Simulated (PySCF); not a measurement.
Isomers of C6H12N2, one GFN2-xTB conformer each. Single-point energies are computed at PBE0/pcSseg-1 (PySCF, gas phase, no added dispersion term), electronic only.

| SMILES | GFN2-xTB relative energy (kJ/mol) |
| --- | --- |
| C=CN1NCC[C@@H]1C | 30.7 |
| C/C=N\N=C/C(C)C | 24.8 |
| NC[C@@H]1C[C@]12C[C@@H]2N | 114.9 |
| CC/C=N/NC1CC1 | 77.9 |
| N[C@@H]1[C@H]2CC[C@@H](N)[C@@H]12 | 0.0 |

Conformers: `[CH2:1]=[CH:2][N:3]1[NH:4][CH2:5][CH2:6][C@@H:7]1[CH3:8]` with C1–C2–N3–N4 20°, C2–N3–N4–C5 89°, N3–N4–C5–C6 38°, N4–C5–C6–C7 -16°, C5–C6–C7–C8 107°; `[CH3:1]/[CH:2]=[N:3]\[N:4]=[CH:5]/[CH:6]([CH3:7])[CH3:8]` with C2–N3–N4–C5 -102°, N4–C5–C6–C7 111°; `[NH2:1][CH2:2][C@@H:3]1[CH2:4][C@:5]12[CH2:6][C@@H:7]2[NH2:8]` with H–N1–C2–C3 59° and -59°, N1–C2–C3–C4 -79°, C6–C7–N8–H -35° and -155°; `[CH3:1][CH2:2]/[CH:3]=[N:4]/[NH:5][CH:6]1[CH2:7][CH2:8]1` with C1–C2–C3–N4 -1°, C3–N4–N5–C6 -18°, N4–N5–C6–C7 93°; `[NH2:1][C@@H:2]1[C@H:3]2[CH2:4][CH2:5][C@@H:6]([NH2:7])[C@@H:8]12` with H–N1–C2–C3 154° and 35°, C5–C6–N7–H 176° and -65°, N1–C2–C3–C4 152°, C2–C3–C4–C5 49°, C3–C4–C5–C6 26°, C4–C5–C6–N7 -145°.

Q: What does PBE0/pcSseg-1 give for the same structures?

A: 
```
                           SMILES  PBE0/pcSseg-1 E (Eh)  PBE0/pcSseg-1 (kJ/mol)  GFN2-xTB (kJ/mol)  point group
N[C@@H]1[C@H]2CC[C@@H](N)[C@@H]12            -344.87892                     0.0                0.0           C1
                  C/C=N\N=C/C(C)C            -344.85010                    75.7               24.8           C1
                 C=CN1NCC[C@@H]1C            -344.84462                    90.1               30.7           C1
                    CC/C=N/NC1CC1            -344.83834                   106.5               77.9           C1
        NC[C@@H]1C[C@]12C[C@@H]2N            -344.83526                   114.6              114.9           C1
```

Both levels put the same isomer lowest; measured from each level's own lowest isomer, the values differ by up to 59.4 kJ/mol (C=CN1NCC[C@@H]1C: 30.7 against 90.1). As drawn, the highest has a quaternary carbon, which the lowest lacks. Neighbours about 10 kJ/mol apart or less (CC/C=N/NC1CC1 and NC[C@@H]1C[C@]12C[C@@H]2N) can change places with a better method, another conformer or zero-point energy.

Q: Which frontier levels, dipoles and rotational constants go with these structures?

A: 
```json
{"SMILES": "N[C@@H]1[C@H]2CC[C@@H](N)[C@@H]12", "HOMO (eV, PBE0/pcSseg-1)": "-6.07", "LUMO (eV)": "1.36", "dipole (D)": "2.39", "A, B, C (MHz)": "3023, 1887, 1355"}
{"SMILES": "C/C=N\\N=C/C(C)C", "HOMO (eV, PBE0/pcSseg-1)": "-6.63", "LUMO (eV)": "0.05", "dipole (D)": "2.33", "A, B, C (MHz)": "3594, 1154, 1004"}
{"SMILES": "C=CN1NCC[C@@H]1C", "HOMO (eV, PBE0/pcSseg-1)": "-5.45", "LUMO (eV)": "0.99", "dipole (D)": "1.70", "A, B, C (MHz)": "3288, 1760, 1416"}
{"SMILES": "CC/C=N/NC1CC1", "HOMO (eV, PBE0/pcSseg-1)": "-6.11", "LUMO (eV)": "0.82", "dipole (D)": "1.82", "A, B, C (MHz)": "6721, 896.8, 829.6"}
{"SMILES": "NC[C@@H]1C[C@]12C[C@@H]2N", "HOMO (eV, PBE0/pcSseg-1)": "-6.31", "LUMO (eV)": "1.26", "dipole (D)": "1.66", "A, B, C (MHz)": "4172, 1133, 1074"}
```

Timing: 5 timed runs behind this (PBE0/pcSseg-1 NMR shielding; inputs of 20 atoms) needed 25 s to 1.7 min of wall time each (median 92 s), on one thread of Arm Neoverse V1 (where recorded). Some hosts were shared with other jobs, which can slow a run.
